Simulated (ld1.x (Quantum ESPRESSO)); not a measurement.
**iron (Fe): RRKJ pseudisation with LDA (PZ), scalar-relativistic reference atom.**

The input file (ld1.x (Quantum ESPRESSO) 7.5):

```
&input
   title='Fe', zed=26., rel=1, dft='PZ', iswitch=3,
   config='[Ar] 3d6 4s0 4p0 4f-2',
   nld=4, rlderiv=1.60, eminld=-10.0, emaxld=5.0, deld=0.04
 /
 &inputp
   pseudotype=2, tm=.false., rho0=0.01, lloc=2,
   nlcc=.true., rcore=0.85,
   file_pseudopw='Fe.UPF', file_wfcaegen='ae.wfc', file_wfcncgen='nc.wfc', file_beta='beta', file_chi='chi'
 /
4
3S  1  0   2.00   0.00  0.95  0.95  0.0
3P  2  1   6.00   0.00  1.20  1.20  0.0
4F  4  3  -2.00  -0.05  1.45  1.45  0.0
3D  3  2   6.00   0.00  1.30  1.30  0.0
 &test
   configts(1)='3s2 3p6 3d6 4s0 4p0'
 /
```

Command:

```bash
ld1.x < Fe.in > Fe.out
```

The program printed (shortened: banner, matrices, multipoles, cross overlaps and the repeated all-electron block are left out):

```
Program LD1 v.7.5
     --------------------------- All-electron run ----------------------------

     Fe
     scalar relativistic calculation

     atomic number is 26.00
     dft =PZ   lsd =0 sic =0 latt =0  beta=0.20 tr2=1.0E-14
     Exchange-correlation= PZ
                           (   1   1   0   0   0   0   0)
     mesh =1191 r(mesh) = 101.18024 a.u. xmin = -7.00 dx = 0.01250
     1 Ry =  13.60569312 eV, c = 137.03599908

     n l     nl                  e(Ry)          e(Ha)          e(eV)
     1 0     1S 1( 2.00)      -514.6398      -257.3199     -7002.0317
     2 0     2S 1( 2.00)       -61.4572       -30.7286      -836.1684
     2 1     2P 1( 6.00)       -52.6478       -26.3239      -716.3100
     3 0     3S 1( 2.00)        -8.2355        -4.1177      -112.0494
     3 1     3P 1( 6.00)        -5.7680        -2.8840       -78.4775
     3 2     3D 1( 6.00)        -1.9133        -0.9567       -26.0323
     4 0     4S 1( 0.00)        -1.4968        -0.7484       -20.3646
     4 1     4P 1( 0.00)        -1.0527        -0.5263       -14.3227

     final scf error:  1.6E-15 reached in  25 iterations

     Etot =   -2538.498203 Ry,   -1269.249101 Ha,  -34538.027538 eV

     Ekin =    2567.742896 Ry,    1283.871448 Ha,   34935.921855 eV
     Encl =   -6042.668437 Ry,   -3021.334219 Ha,  -82214.692398 eV
     Eh   =    1042.087005 Ry,     521.043502 Ha,   14178.315994 eV
     Exc  =    -105.659666 Ry,     -52.829833 Ha,   -1437.572988 eV

     normalization and overlap integrals

     s(1S/1S) =  1.000000  <r> =   0.0586  <r2> =    0.0046  r(max) =   0.0385
     s(2S/2S) =  1.000000  <r> =   0.2675  <r2> =    0.0845  r(max) =   0.2241
     s(2P/2P) =  1.000000  <r> =   0.2358  <r2> =    0.0683  r(max) =   0.1790
     s(3S/3S) =  1.000000  <r> =   0.8129  <r2> =    0.7635  r(max) =   0.6990
     s(3P/3P) =  1.000000  <r> =   0.8589  <r2> =    0.8708  r(max) =   0.7167
     s(3D/3D) =  1.000000  <r> =   1.0797  <r2> =    1.5123  r(max) =   0.7078
     s(4S/4S) =  1.000000  <r> =   2.4720  <r2> =    6.9273  r(max) =   2.1531
     s(4P/4P) =  1.000000  <r> =   2.9428  <r2> =    9.8705  r(max) =   2.5330

     ------------------------ End of All-electron run ------------------------

     --------------------- Generating NC pseudopotential ---------------------

      Generating local pot.: lloc=2, matching radius rcloc =   1.3000

      Computing core charge for nlcc:

       r > 0.85 : true rho core
       r < 0.85 : rho core = a sin(br)/r    a=   0.14  b=   3.39

      Integrated core pseudo-charge :   0.04

      Wfc   3S  rcut= 0.944  Estimated cut-off energy=       55.26 Ry
      Using 4 Bessel functions for this wfc, rho(0) = 0.010
      This function has    0 nodes for 0 < r <    0.944

      Wfc   3P  rcut= 1.212  Estimated cut-off energy=      123.24 Ry
      This function has    0 nodes for 0 < r <    1.212

      Wfc   4F  rcut= 1.443  Estimated cut-off energy=      134.80 Ry
      This function has    0 nodes for 0 < r <    1.443

     ------------------- End of pseudopotential generation -------------------

     Computing logarithmic derivative in   1.60508
     Computing logarithmic derivative in   1.60508
     Computing the partial wave expansion
     R is outside the sphere for l=    0 j= 0.00
     R is outside the sphere for l=    1 j= 0.00
       no projector for channel:   2
     R is outside the sphere for l=    3 j= 0.00

     ---------------------- Testing the pseudopotential ----------------------

     Fe
     scalar relativistic calculation

     atomic number is 26.00   valence charge is 16.00
     dft =PZ   lsd =0 sic =0 latt =0  beta=0.20 tr2=1.0E-14
     mesh =1191 r(mesh) = 101.18024 xmin = -7.00 dx = 0.01250

     n l     nl             e AE (Ry)        e PS (Ry)    De AE-PS (Ry)
     1 0     3S   1( 2.00)       -8.23548       -8.23548       -0.00001
     2 1     3P   1( 6.00)       -5.76799       -5.76800        0.00000
     3 2     3D   1( 6.00)       -1.91334       -1.91335        0.00000
     2 0     4S   1( 0.00)       -1.49677       -1.47921       -0.01755  !
     3 1     4P   1( 0.00)       -1.05270       -1.04098       -0.01172  !

     eps = 5.2E-15  iter = 12

     Etot =   -2538.498203 Ry,   -1269.249101 Ha,  -34538.027538 eV
     Etotps =  -243.137029 Ry,    -121.568515 Ha,   -3308.047804 eV

     Ekin =     128.228816 Ry,      64.114408 Ha,    1744.641922 eV
     Encl =    -575.656768 Ry,    -287.828384 Ha,   -7832.209329 eV
     Ehrt =     188.170610 Ry,      94.085305 Ha,    2560.191579 eV
     Ecxc =     -24.428165 Ry,     -12.214083 Ha,    -332.362120 eV
     (Ecc =      -0.018671 Ry,      -0.009335 Ha,      -0.254030 eV)
     Epseu=      40.548478 Ry,      20.274239 Ha,     551.690144 eV

     ---------------------- End of pseudopotential test ----------------------
```

Generation and configuration tests took about 3.2 s on one core of a shared server CPU.
